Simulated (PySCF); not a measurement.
Ionisation energy of Cf(65+) by level of theory

Cf(65+) [Ar] 3d10 4s2 4p3 (4S) → Cf(66+) [Ar] 3d10 4s2 4p2 (3P), as a difference of total energies. Calculation: PySCF 2.14, in an uncontracted even-tempered set (17 s from 11 bohr⁻², ratio 2.5; 11 p from 14 bohr⁻², ratio 2.5; 7 d from 26 bohr⁻², ratio 2.5; 4 f from 67 bohr⁻², ratio 2.7; 4 g from 100 bohr⁻², ratio 2.7); no relativity, point nucleus. Correlated levels: outer shells: [Ne] frozen; virtual orbitals above 40 to 60 times the deepest correlated orbital energy dropped. The calculations carry no spin-orbit coupling.

| method | ionisation energy (eV) |
| --- | --- |
| UHF | 4468.3 |
| LDA | 4470.5 |
| PBE0 | 4469.9 |
| r2SCAN | 4470.5 |
| r2SCAN0 | 4470.4 |
| MP2 (outer shells) | 4469.4 |
| SCS-MP2 (outer shells) | 4469.0 |

Task: Estimate what PBE gives.

Result: 4469.9 eV, closest to PBE0 among the rows shown.

Task: Estimate what revPBE gives.

Result: 4469.9 eV, closest to PBE0 among the rows shown.

Spin-orbit coupling is strong in these open shells (close to jj coupling). The scalar numbers leave it out and a first-order estimate fails, so it can dominate the gap to the real levels.

The gap to the reference is mostly relativistic.

For comparison: 4570 ± 30 eV (theoretical estimate listed by NIST; NIST Atomic Spectra Database, ionization energies).
